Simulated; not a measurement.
Results of a calculation; reference values are marked as such.
Th20+, configuration [Xe] 4f14 5d2 (the NIST ground configuration). Code: a radial shooting solver on a logarithmic mesh with Libxc functionals. Model: non-relativistic Kohn-Sham, LDA (Slater exchange, Perdew-Wang correlation), spin-unpolarised, spherical densities, point nucleus; relativity is left out, which matters for an element this heavy.

Normalised radial functions P(r) = r R(r), r in bohr:

```
   r/bohr * 4p (the largest magnitude, 1.92, reaches the edge; | marks zero)
 0.001298                             *
 0.001717                             *
 0.002272                             *
  0.00303                             *
 0.004009                             |*
 0.005305                             |*
 0.007019                             | *
 0.009362                             |  *
  0.01239                             |    *
  0.01639                             |      *
  0.02186                             |        *
  0.02892                             |          *
  0.03827                             |          *
  0.05063                             |       *
  0.06753                             *
  0.08936                    *        |
   0.1182             *               |
   0.1564                 *           |
   0.2086                             |   *
   0.2761                             |                    *
   0.3653                             |                          *
   0.4833                             |                   *
   0.6446                             |       *
   0.8529                             | *
    1.128                             *
    1.505                             *
    1.991                             *
    2.635                             *
    3.486                             *
```

4p: eigenvalue -1316.7 eV, 2 radial nodes at r = 0.0684, 0.197 bohr, <r> = 0.375 bohr, 90 % of the charge inside 0.539 bohr.

Cost: the run behind this took 0.12 s of wall time on one thread (processor not recorded).
